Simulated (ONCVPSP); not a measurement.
What one change does to a pseudopotential (Th (Z = 90), ONCV)

```
Element                 : thorium
Generator               : ONCVPSP 4.0.1
Type                    : optimised norm-conserving Vanderbilt (ONCV)
Functional              : PBE
Relativity              : scalar-relativistic
Frozen core             : [Xe] 4f14 5d10
Valence charge          : 12
Reference configuration : 6s2 6p6 6d2 7s2
Partial waves           : 6s+7s: rc 2.55 bohr, ncon 4, nbas 8, qcut 3.8 1/bohr, 2 projectors; 6p: rc 2.35 bohr, ncon 4, nbas 8, qcut 4.8 1/bohr, 2 projectors, debl 2.2 Ha; 6d: rc 4.00 bohr, ncon 3, nbas 8, qcut 3.4 1/bohr, 2 projectors, debl 3.9 Ha; f scattering state at 0.29 Ha: rc 3.50 bohr, ncon 4, nbas 8, qcut 3.1 1/bohr, 1 projector
Local potential         : polynomial inside 2.05 bohr (lpopt 5, dvloc0 0 Ha)
Core correction         : Teter function fitted to the true core (icmod 2), fcfact 0.5
```

In the f channel the program set the typed energies aside and used -0.140 Ha.

Change: local potential polynomial inside 2.05 bohr (lpopt 5, dvloc0 -2 Ha).

Cutoffs: the cutoffs (Ha) at which the residual kinetic energy of the hardest occupied pseudo-wave falls to 1 and 0.1 mHa per electron; they do not see the model core or the augmentation charge, which bear on the density cutoff. Errors are all-electron minus pseudo energies relative to the spin-unpolarised reference configuration.

Predict the effect on cutoff, ghosts and configuration errors.

The potential gets neither clearly harder nor softer (9.0 Ha and 12 Ha → 9.0 Ha and 12 Ha); the lowest positive-energy flag moves from s at 56.5 eV to s at 21.8 eV; the errors of the 4 common tests hardly move; the range in which the s phases agree narrows (upper end 1.7 → 0.6); neither file shows a bound ghost.

```csv
quantity,base,changed
"cutoff, loose",9.0 Ha,9.0 Ha
"cutoff, tight",12 Ha,12 Ha
bound ghosts,none,none
GHOST(+) flags under 300 eV,"s at 56.5 eV, d at 68.3 eV","s at 21.8 eV, f at 37.7 eV, d at 51.1 eV, p at 118.7 eV, d at 119.2 eV"
"error for 6s2 6p6 6d2 7s1, meV [ΔE 6.89 eV]",-26,-26
"error for 6s2 6p6 6d2 7s0, meV [ΔE 19.07 eV]",-144,-143
"error for 6s2 6p6 6d1 7s0, meV [ΔE 37.89 eV]",-203,-202
"error for 6s2 6p6 6d2 7s1.5, meV [ΔE 2.81 eV]",-5.7,-5.7
s: phases at 2.59 bohr within 0.05 rad from the reference energy up to (Ha; the scan ends near 5),1.7,0.6
p: phases at 2.38 bohr within 0.05 rad from the reference energy up to (Ha; the scan ends near 5),4.6,3.8
d: phases at 4.06 bohr within 0.05 rad from the reference energy up to (Ha; the scan ends near 5),0.0,0.0
f: phases at 3.56 bohr within 0.05 rad from the reference energy up to (Ha; the scan ends near 5),0.0,0.0
"rms error of d²Exc/dni dnj with the model core, mHa",1.42,1.42
```

Of two timed runs behind this, the shorter needed 5.1 s of wall time and the longer 5.2 s, on one thread (processor not recorded).
